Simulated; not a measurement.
Gas-phase electronic energies from the program, PBE0-D4/def2-TZVP geometries. CCSD(T)/CBS adds triple-zeta CCSD(T) − MP2 to the extrapolated MP2 energy (def2 sets, frozen cores). Elements past krypton have def2 core potentials. For Sn outer-core shells are correlated without core-valence functions, which leaves a few kJ/mol of doubt a bond. One conformer a species, not always the lowest.

Consider the ligand exchange at a B–N bond: `FBN[CH2][SnH3]` + `OCF` → `FBOCF` + `N[CH2][SnH3]`.

`FBN[CH2][SnH3]`:

Cartesian coordinates in Å:
```
F -1.966 -1.408 1.166
B -1.904 -0.077 1.035
N -1.044 0.476 0.092
C -0.158 -0.246 -0.794
Sn 1.933 0.032 -0.282
H -2.588 0.613 1.732
H -1.001 1.480 0.023
H -0.311 0.053 -1.834
H -0.380 -1.310 -0.725
H 2.956 -0.674 -1.455
H 2.231 1.716 -0.209
H 2.232 -0.656 1.250
```

`OCF`:

```xyz
6

O     0.033   -1.080    0.044
C     0.006    0.280    0.203
F    -1.085    0.833   -0.436
H     0.252   -1.289   -0.869
H     0.890    0.776   -0.213
H    -0.096    0.480    1.271
```

`FBOCF`:

Cartesian coordinates in Å:
```
F -2.061 -1.020 -1.092
B -1.158 -0.188 -0.615
O -0.131 -0.723 0.083
C 0.891 0.082 0.562
F 1.906 0.108 -0.349
H -1.273 0.990 -0.789
H 0.553 1.112 0.716
H 1.272 -0.362 1.483
```

`N[CH2][SnH3]`:

Cartesian coordinates in Å:
```
N 0.843 0.617 1.210
C -0.069 0.825 0.096
Sn -0.621 -1.086 -0.740
H 1.718 0.217 0.897
H 1.064 1.492 1.670
H -0.993 1.273 0.470
H 0.305 1.476 -0.706
H 0.810 -1.994 -0.983
H -1.411 -0.887 -2.245
H -1.646 -1.932 0.329
```

```csv
species,CCSD(T)/CBS(def2) energy (Eh)
`FBN[CH2][SnH3]`,-435.64520
`OCF`,-214.81254
`FBOCF`,-339.50375
`N[CH2][SnH3]`,-310.95215
```

Work out ΔE.

ΔE = (-339.50375) + (-310.95215) − (-435.64520) − (-214.81254) = 0.00184 Eh = +4.8 kJ/mol.

Largest T1 diagnostic among the species: 0.013.

Leaving LDA and LC-ωPBE aside and taking each functional with its dispersion term where it has one, the values, not all of them listed here, spread over 10.7 kJ/mol, from B97M-V to PBE-D4. LDA lies +4.0 kJ/mol from PBE without D4. In def2-TZVPP, CCSD(T) changes the Hartree–Fock value by +10.9 kJ/mol (the triples alone add +1.4 kJ/mol) and MP2 changes it by +12.3 kJ/mol. From BLYP to BHLYP (50 % exact exchange), in def2-TZVPP and without D4, ΔE moves by −5.2 kJ/mol.

Wall times of runs on species here (6 to 12 atoms): PBE-D4/def2-TZVPP single point (4 runs), 0.85 to 5.5 s each; PBE0-D4/def2-TZVPP single point (4 runs), 0.9 to 6.5 s each; LC-wPBE/def2-TZVPP single point (3 runs), 2.5 to 4.2 s each; PBE0-D4/def2-TZVP relaxation (4 runs), 6.5 to 98 s each; CCSD(T)/def2-TZVPP single point (4 runs), 7.5 s to 12 min each; PBE0-D4/def2-TZVP vibrational analysis (4 runs), 24 s to 3.5 min each. They ran on 2 to 4 threads of Arm Neoverse N1 or Arm Neoverse V2 (where recorded). Some hosts were shared, and the program was a development build.
